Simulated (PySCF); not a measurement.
C5H13GeN.
Z-matrix (Å and degrees, PBE0-D3(BJ)/def2-SVP geometry), rows numbered from 1:
```
C 
C   1  1.3387
C   2  1.4989  1  123.37
Ge  2  1.9469  1  119.43  3  -179.09
N   4  1.8413  2  106.60  1   122.91
C   5  1.4397  4  118.21  2   -54.28
C   5  1.4382  4  119.85  2   158.75
H   1  1.0949  2  121.98  3   179.71
H   1  1.0977  2  121.54  3    -0.45
H   3  1.1009  2  111.98  1    -4.15
H   3  1.1031  2  110.88  1   116.76
H   3  1.1023  2  110.75  1  -125.74
H   4  1.5424  2  112.71  1  -122.30
H   4  1.5527  2  108.51  1    -0.29
H   6  1.1119  5  113.59  4   -87.72
H   6  1.1016  5  110.62  4    33.21
H   6  1.1064  5  110.65  4   152.01
H   7  1.1012  5  110.70  4   -33.77
H   7  1.1118  5  113.70  4    87.40
H   7  1.1060  5  110.57  4  -152.43
```

All values: PBE0/pcSseg-1 (PySCF, non-relativistic), on one gas-phase PBE0-D3(BJ)/def2-SVP geometry that isn't relaxed in the solvent. The solvent is an IEF-PCM continuum (Bondi radii, 1.10 Å for H, scaled by 1.2). Specific hydrogen bonds and non-electrostatic terms are outside this model. Spin–orbit coupling is left out although an atom past zinc is present.

```csv
run,E − E(gas) (kcal/mol),HOMO (eV),HOMO–LUMO gap (eV),dipole (D)
gas,0.00,-6.03,5.91,0.44
P,-1.55,-6.02,5.93,0.51
Q,-1.28,-6.01,5.92,0.51
```

Task: The runs were made in chloroform and dichloromethane. Which run belongs to which solvent?

Result: P = dichloromethane, Q = chloroform. The dielectric constants are 4.711 (chloroform), 8.93 (dichloromethane), and the energy falls further as ε rises. In this model the ground state sees the solvent through ε alone.

Task: How constant is the ratio of the lowering to (ε − 1)/(2ε + 1)?

Result: 
```csv
solvent,(ε − 1)/(2ε + 1),E − E(gas) (kcal/mol),ratio (kcal/mol),polarisation term (kcal/mol)
chloroform,0.356,-1.28,-3.6,-1.34
dichloromethane,0.420,-1.55,-3.7,-1.64
```

The ratio changes by +2.6 % in size from chloroform to dichloromethane. The polarisation term is half the interaction of the solute with the induced surface charges.

Run times: 3 timed runs behind this (PBE0/pcSseg-1 NMR shielding; inputs of 20 atoms) needed 1.8 to 2.9 min of wall time each, on one thread of Intel Xeon at 2.5 GHz. The hosts were shared with other jobs, which can slow a run.
